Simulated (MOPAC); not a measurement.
MOPAC input (PM6):

```
PM6 FORCE THERMO(298,298) PRECISE LET GEO-OK AUX(PRECISION=9) THREADS=1
H4Si2

Si    0.00098162 1    0.93793735 1    0.70012879 1
H    -0.39952102 1    2.21458495 1   -0.06486720 1
Si    0.00925666 1   -0.84268033 1   -0.58567991 1
H     1.02105539 1   -0.82745576 1   -1.70206358 1
H    -1.33058843 1   -1.23559131 1   -1.15200362 1
H     0.42045985 1   -1.95727226 1    0.34530845 1
```

At PM6 this structure of singlet H3Si–SiH is a saddle point, not a minimum: it has one imaginary mode, printed as a negative frequency. The thermochemistry that MOPAC prints further on counts that mode as real.

From the last part of the output:

```
     H    6   0.155079   0.060509   2.361847   0.201682   0.201681   2.474638

          HEAT OF FORMATION =      80.408191 KCALS/MOLE

          ZERO POINT ENERGY      17.233 KCAL/MOL

         NOTE: SYSTEM IS NOT A GROUND STATE, THEREFORE ZERO POINT
         ENERGY IS NOT MEANINGFULL. ZERO POINT ENERGY PRINTED
         DOES NOT INCLUDE THE  1 IMAGINARY FREQUENCIES

           NORMAL COORDINATE ANALYSIS (Total motion = 1 Angstrom)

   Root No.       1         2         3         4         5         6         7         8

                 1 A"      2 A"      1 A'      2 A'      3 A'      4 A'      5 A'      3 A"

                -383.2     166.1     233.2     382.8     549.7     806.3     857.2     877.0

           1    0.0000    0.0000    0.0184    0.0288   -0.0212   -0.0004    0.0027   -0.0000
           2    0.0000    0.0000   -0.0487   -0.0706   -0.0142    0.0030    0.0016   -0.0000
           3   -0.0256   -0.0119   -0.0000   -0.0000   -0.0000   -0.0000   -0.0000    0.0004
           4   -0.0000   -0.0000    0.0261    0.0255   -0.0128   -0.0010    0.0011    0.0000
           5   -0.0000   -0.0000    0.3193   -0.2619    0.3927   -0.0116   -0.0447   -0.0000
           6    0.2017    0.4103    0.0000   -0.0000    0.0000    0.0000   -0.0000   -0.0162
           7   -0.0000    0.0000   -0.0267   -0.0191    0.0302   -0.0068    0.0183    0.0000
           8   -0.0000    0.0000    0.0279    0.0764    0.0025   -0.0292   -0.0180    0.0000
           9    0.0310   -0.0105   -0.0000    0.0000    0.0000   -0.0000    0.0000   -0.0193
          10    0.0838   -0.1648    0.1345   -0.1554   -0.1470    0.1094   -0.2672    0.2607
          11   -0.3117    0.0803   -0.0240    0.1354    0.0740    0.3539    0.0660   -0.0005
          12   -0.1702    0.0062    0.0032    0.0105    0.0022    0.2713   -0.0242    0.0549
          13   -0.0838    0.1648    0.1345   -0.1554   -0.1470    0.1094   -0.2672   -0.2607
          14    0.3117   -0.0803   -0.0240    0.1354    0.0740    0.3539    0.0660    0.0005
          15   -0.1702    0.0062   -0.0032   -0.0105   -0.0022   -0.2713    0.0242    0.0549
          16    0.0000   -0.0000   -0.0637    0.0163    0.0544   -0.0164   -0.0512   -0.0000
          17    0.0000   -0.0000    0.3091   -0.1684   -0.2154    0.0333    0.3704   -0.0000
          18   -0.0118    0.2006    0.0000   -0.0000    0.0000   -0.0000    0.0000    0.4312

   Root No.       9        10        11        12

                 6 A'      7 A'      4 A"      8 A'

                1996.8    2028.9    2077.6    2079.2

           1   -0.0329   -0.0008   -0.0000   -0.0004
           2    0.0009    0.0003   -0.0000   -0.0001
           3   -0.0000   -0.0000   -0.0006    0.0000
           4    0.9266    0.0133   -0.0000    0.0023
           5   -0.0185    0.0035   -0.0000    0.0003
           6    0.0000    0.0000    0.0019    0.0000
           7    0.0001   -0.0051    0.0000   -0.0207
           8   -0.0006    0.0101    0.0000   -0.0114
           9    0.0000    0.0000   -0.0265   -0.0000
          10    0.0018   -0.0740   -0.0985    0.0402
          11    0.0064   -0.1737   -0.2710    0.1246
          12   -0.0098    0.2756    0.3831   -0.1922
          13    0.0018   -0.0740    0.0985    0.0402
          14    0.0064   -0.1737    0.2710    0.1246
          15    0.0098   -0.2756    0.3831    0.1922
          16   -0.0158    0.3011    0.0000    0.5035
          17   -0.0026    0.0540    0.0000    0.0710
          18    0.0000    0.0000   -0.0121    0.0000

           MASS-WEIGHTED COORDINATE ANALYSIS (NORMAL COORDINATES)

   Root No.       1         2         3         4         5         6         7         8

                 1 A"      2 A"      1 A'      2 A'      3 A'      4 A'      5 A'      3 A"

                -383.2     166.1     233.2     382.8     549.7     806.3     857.2     877.0

           1    0.0000    0.0000    0.1622    0.2113   -0.2034   -0.0030    0.0254   -0.0000
           2    0.0000    0.0000   -0.4308   -0.5181   -0.1366    0.0236    0.0147   -0.0000
           3   -0.2281   -0.1178   -0.0000   -0.0000   -0.0000   -0.0000   -0.0000    0.0039
           4   -0.0000   -0.0000    0.0437    0.0354   -0.0233   -0.0015    0.0019    0.0000
           5   -0.0000   -0.0000    0.5347   -0.3639    0.7151   -0.0173   -0.0798   -0.0000
           6    0.3399    0.7715    0.0000   -0.0000    0.0000    0.0000   -0.0000   -0.0279
           7   -0.0000    0.0000   -0.2356   -0.1405    0.2905   -0.0540    0.1725    0.0000
           8   -0.0000    0.0000    0.2467    0.5601    0.0244   -0.2300   -0.1696    0.0000
           9    0.2761   -0.1042   -0.0000    0.0000    0.0000   -0.0000    0.0000   -0.1748
          10    0.1411   -0.3098    0.2252   -0.2160   -0.2676    0.1634   -0.4775    0.4481
          11   -0.5251    0.1511   -0.0401    0.1881    0.1347    0.5284    0.1179   -0.0009
          12   -0.2868    0.0117    0.0054    0.0146    0.0041    0.4052   -0.0433    0.0944
          13   -0.1411    0.3098    0.2252   -0.2160   -0.2676    0.1634   -0.4775   -0.4481
          14    0.5251   -0.1511   -0.0401    0.1881    0.1347    0.5284    0.1179    0.0009
          15   -0.2868    0.0117   -0.0054   -0.0146   -0.0041   -0.4052    0.0433    0.0944
          16    0.0000   -0.0000   -0.1067    0.0226    0.0991   -0.0245   -0.0914   -0.0000
          17    0.0000   -0.0000    0.5175   -0.2340   -0.3921    0.0498    0.6620   -0.0000
          18   -0.0198    0.3772    0.0000   -0.0000    0.0000   -0.0000    0.0000    0.7411

   Root No.       9        10        11        12

                 6 A'      7 A'      4 A"      8 A'

                1996.8    2028.9    2077.6    2079.2

           1   -0.1840   -0.0076   -0.0000   -0.0032
           2    0.0052    0.0028   -0.0000   -0.0007
           3   -0.0000   -0.0000   -0.0046    0.0000
           4    0.9824    0.0234   -0.0000    0.0037
           5   -0.0196    0.0061   -0.0000    0.0005
           6    0.0000    0.0000    0.0027    0.0000
           7    0.0004   -0.0480    0.0000   -0.1764
           8   -0.0036    0.0942    0.0000   -0.0975
           9    0.0000    0.0000   -0.2022   -0.0000
          10    0.0019   -0.1308   -0.1422    0.0650
          11    0.0068   -0.3068   -0.3913    0.2015
          12   -0.0104    0.4867    0.5532   -0.3109
          13    0.0019   -0.1308    0.1422    0.0650
          14    0.0068   -0.3068    0.3913    0.2015
          15    0.0104   -0.4867    0.5532    0.3109
          16   -0.0167    0.5317    0.0000    0.8143
          17   -0.0027    0.0954    0.0000    0.1149
          18    0.0000    0.0000   -0.0174    0.0000

          DESCRIPTION OF VIBRATIONS

 VIBRATION          1    1A"         ATOM PAIR     ENERGY CONTRIBUTION    RADIAL
 FREQUENCY          -383.19         Si3 -- H 4         +43.0% (-73.8%)      6.5%
 TRANSITION DIPOLE   0.7096         Si3 -- H 5         +43.0% (-73.8%)      6.5%
 TRAVEL (Ang.)       0.5705         Si3 -- H 6          +8.3% (-32.5%)      0.0%
 REDUCED MASS        0.5406         Si1 -- Si3          +6.6% (-29.0%)      0.0%
 EFFECTIVE MASS      0.5904
 FORCE CONSTANT     -0.0468

 VIBRATION          2    2A"         ATOM PAIR     ENERGY CONTRIBUTION    RADIAL
 FREQUENCY           166.07         Si3 -- H 6         +50.0% (158.8%)      0.0%
 TRANSITION DIPOLE   0.1137         Si3 -- H 4         +24.8% (111.9%)      4.2%
 TRAVEL (Ang.)       0.9896         Si3 -- H 5         +24.8% (111.9%)      4.2%
 REDUCED MASS        0.4146         Si1 -- Si3          +1.6% ( 28.7%)      0.0%
 EFFECTIVE MASS      2.7549
 FORCE CONSTANT      0.0067

 VIBRATION          3    1A'         ATOM PAIR     ENERGY CONTRIBUTION    RADIAL
 FREQUENCY           233.17         Si3 -- H 6         +29.3% (128.0%)     31.4%
 TRANSITION DIPOLE   0.2229         Si1 -- H 2         +21.7% (110.1%)      1.5%
 TRAVEL (Ang.)       0.3998         Si1 -- Si3         +16.6% ( 96.2%)     98.1%
 REDUCED MASS        1.8093         Si3 -- H 4         +16.2% ( 95.1%)      1.6%
 EFFECTIVE MASS     20.9087         Si3 -- H 5         +16.2% ( 95.1%)      1.6%
 FORCE CONSTANT      0.0580

 VIBRATION          4    2A'         ATOM PAIR     ENERGY CONTRIBUTION    RADIAL
 FREQUENCY           382.80         Si1 -- Si3         +32.7% ( 89.9%)     99.4%
 TRANSITION DIPOLE   0.3285         Si3 -- H 6         +29.7% ( 85.7%)      0.3%
 TRAVEL (Ang.)       0.1726         Si1 -- H 2         +12.9% ( 56.4%)     56.5%
 REDUCED MASS        5.9106         Si3 -- H 5         +12.4% ( 55.3%)     36.8%
 EFFECTIVE MASS     21.4992         Si3 -- H 4         +12.4% ( 55.3%)     36.8%
 FORCE CONSTANT      0.5103

 VIBRATION          5    3A'         ATOM PAIR     ENERGY CONTRIBUTION    RADIAL
 FREQUENCY           549.67         Si1 -- H 2         +37.0% ( 62.8%)      4.3%
```
